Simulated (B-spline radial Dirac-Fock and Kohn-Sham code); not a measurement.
# 2s emission of Fm⁴⁺

System: the Fm⁴⁺ ion, 1s2 2s2 2p6 3s2 3p6 3d10 4s2 4p6 4d10 4f14 5s2 5p6 5d10 5f10 6s2 6p6.

Input file task.json (cfg lists n, l and occupation; rrms is the nuclear radius in fm):

```json
{"items": [{
  "Z": 100,
  "q": 4,
  "cfg": [[1, 0, 2], [2, 0, 2], [2, 1, 6], [3, 0, 2], [3, 1, 6], [3, 2, 10], [4, 0, 2], [4, 1, 6], [4, 2, 10], [4, 3, 14], [5, 0, 2], [5, 1, 6], [5, 2, 10], [5, 3, 10], [6, 0, 2], [6, 1, 6]],
  "A": 257,
  "rrms": 5.8852,
  "do": ["binding", "quiet", "decay"],
  "holes": ["K", "L1", "L2", "L3", "M1", "M2", "M3", "M4", "M5", "N1", "N2", "N3", "N4", "N5", "N6", "N7"]
}]}
```

Command: `python xray_run.py task.json out`

Calculated with an atomic code on a B-spline grid, using independent-particle radiative and Coulomb Auger rates from relativistic LDA hole-state orbitals, with Dirac-Fock energies.

```
       line  multipole  energy (eV)  width (meV)  share (%)
      L1-L3         E1       6718.0          334       8.79
Lβ4 (L1-M2)         E1      20798.7         1380       36.3
Lβ3 (L1-M3)         E1      22168.7          938       24.7
      L1-M4         E2      22829.4         76.0       2.00
      L1-M5         E2      23089.7          112       2.96
Lγ2 (L1-N2)         E1      25824.8          380       10.0
Lγ3 (L1-N3)         E1      26199.8          313       8.25
      L1-N4         E2      26512.6         13.7      0.361
      L1-N5         E2      26579.2         22.1      0.583
      L1-N7         E3      27010.8        0.413     0.0109
      L1-O2         E1      27211.4          101       2.67
Lγ4 (L1-O3)         E1      27307.0         85.5       2.25
      L1-O4         E2      27432.1         2.81     0.0741
      L1-O5         E2      27446.5         4.61      0.121
      L1-P2         E1      27554.5         19.2      0.506
      L1-P3         E1      27572.2         15.2      0.400
```

The listed lines hold 100.0 % of the radiative rate. The radiative width is 3.80 eV in the length form and 3.83 eV in the velocity form; the two differ because the transition energies are not eigenvalue differences of the potential that gave the orbitals.
